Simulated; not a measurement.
The structure below was handed to an optimiser as a first guess. C2H8F2Si2, drawn as FC(F)([SiH3])C[SiH3].

```xyz
14

F      0.6868    -1.6346     0.7904
C      0.7993    -0.7419    -0.2611
C     -0.5845    -0.4312    -0.8502
Si    -1.8658     0.0721     0.4347
Si     1.6918     0.8026     0.3331
F      1.5779    -1.3236    -1.2449
H     -0.9701    -1.3420    -1.3552
H     -0.5051     0.3708    -1.6149
H     -1.4938     1.3552     1.0474
H     -1.9628    -0.9646     1.4729
H     -3.1724     0.2222    -0.2222
H      0.9922     1.3803     1.4895
H      3.0599     0.4460     0.7368
H      1.7466     1.7885    -0.7564
```
Charge 0, spin multiplicity 1.

### Question
Describe the outcome of relaxing it with PBE0/def2-TZVP, restricted.

### Answer
After 14 energy evaluations the energy has fallen by 2.70 kcal/mol and the intended bonds are there. The end point (C1): minimum.

Final geometry:
```xyz
14

F      0.7538    -1.6543     0.6980
C      0.7889    -0.6969    -0.2910
C     -0.6051    -0.4859    -0.8191
Si    -1.9145     0.0937     0.4124
Si     1.7582     0.8283     0.3846
F      1.5578    -1.2425    -1.2988
H     -0.9381    -1.4386    -1.2483
H     -0.5617     0.2359    -1.6403
H     -1.5724     1.4403     0.9416
H     -2.0511    -0.8559     1.5432
H     -3.2054     0.1833    -0.3176
H      1.1258     1.2935     1.6430
H      3.1531     0.3949     0.6296
H      1.7108     1.9042    -0.6374
```

Another start of this set ends 106.9 kcal/mol lower at this level (C[Si](C)(F)[SiH2]F; Cs). Bonds are judged by distance (1.2 times the sum of covalent radii, 1.32 for bridging hydrogen, 1.5 where pieces are held stiffly; atoms across a flat four-ring of two O, N, S or halogen bridges, and doubly bridged s-block atoms, are not joined).
